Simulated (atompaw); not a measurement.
# Al: PAW (atompaw) pseudisation with PBE, scalar-relativistic reference atom.

atompaw 4.2.0.5 was run on this input:

```
Al 13
GGA-PBE scalarrelativistic loggrid 1500 logderivrange -3 5 201
3 3 0 0 0 0
3 1 1
0 0 0
c
c
v
c
v
2
3.00 2.25 2.55 2.95
y
0.4
n
y
0.15
n
y
0.25
y
2.35
n
custom rrkj vanderbiltortho besselshape
3 0 ultrasoft
2.40
2.40
3.00
3.00
2.70
2.70
PWSCFOUT
UPFDX 0.0125d0 UPFXMIN -7.d0 UPFZMESH 13.d0
END
```

Command:

```bash
atompaw < Al.input > Al.log
```

Output (summary file):

```
Completed calculations for Al (AE)

 Exchange-correlation type: GGA, Perdew-Burke-Ernzerhof

 Radial integration grid is logarithmic
 r0 =   6.0512684E-04 h =   7.8666489E-03   n =      1500 rmax =   8.0000000E+01

 Scalar relativistic calculation

 AEatom converged in  31 iterations
   nz     =  13.00
   delta  =       5.440530952873E-17

 All Electron Orbital energies:
  n  l      occupancy      energy
  1  0      2.0000000E+00 -1.1106708E+02
  2  0      2.0000000E+00 -7.9499927E+00
  3  0      2.0000000E+00 -5.6982842E-01
  2  1      6.0000000E+00 -5.1186704E+00
  3  1      1.0000000E+00 -1.9933563E-01

 Total energy
   Total                    :     -485.36937290474447

 ---
 Completed calculations for Al (SC)

 Exchange-correlation type: GGA, Perdew-Burke-Ernzerhof

 Radial integration grid is logarithmic
 r0 =   6.0512684E-04 h =   7.8666489E-03   n =      1500 rmax =   8.0000000E+01

 Scalar relativistic calculation

 SCatom converged in   1 iterations
   nz     =  13.00
   delta  =       1.586559051210E-17

 Valence Electron Orbital energies:
  n  l      occupancy      energy
   3  0      2.0000000E+00 -5.6982842E-01
   3  1      1.0000000E+00 -1.9933563E-01

 Total energy
   Total                    :     -485.36937290458991
   Valence                  :      -39.22637731770865

 PAW parameters:
       lmax =            2
         rc =    3.0084966322953735
        irc =         1083
   rc_shape =    2.2663606056514092
    rc_vloc =    2.5502840337800681
    rc_core =    2.9615240242862462
   Vloc: Non norm-conserving form with l= 3;e=   0.0000E+00
   Projector type: RRKJ pseudization + Vanderbilt ortho.
   Bessel compensation charge shape zeroed at   2.2664E+00

 Number of basis functions     6
 No.   n  nodes  l      Energy         Cp coeff         Occ
  1    3    2    0   -0.5698284E+00  0.6904694E+02  0.2000000E+01
  2  999    3    0    0.4000000E+00  0.1596336E+01  0.0000000E+00
  3    3    1    1   -0.1993356E+00  0.6783637E+03  0.1000000E+01
  4  999    2    1    0.1500000E+00  0.7355509E+02  0.0000000E+00
  5  999    0    2    0.2500000E+00 -0.2211881E+03  0.0000000E+00
  6  999    1    2    0.2350000E+01 -0.8109955E+01  0.0000000E+00

 Eigenvalues of overlap operator (in the basis of projectors):
    1        3.28742284E-02
    2        2.60101426E-01
    3        4.90924971E-01
    4        4.97567794E+01
    5        2.08719626E+02
    6        4.45284402E+02

 Orbital leakage outside PAW augmentation regions
   orb  is_core?  %out_of_sphere
   1 0    T           0.00
   2 0    T           0.00
   3 0    F          27.73
   2 1    T           0.00
   3 1    F          54.81

 Summary of PAW energies
   Total valence energy     :    -39.22637927942753
   Smooth energy            :      3.50396160059247
   One center               :    -42.73034088001999
   Smooth kinetic           :      1.36152408729661
   Vloc energy              :      0.40449980260239
   Smooth exch-corr         :     -1.46151129834821
   One-center xc            :    -35.40043816150329

  Detected negative values for pseudo core + nhat
    which may cause trouble
  Please try reducing rc_core and or adjusting compensation charge shape
```

The run took about 2.7 s on one core of a shared server CPU.
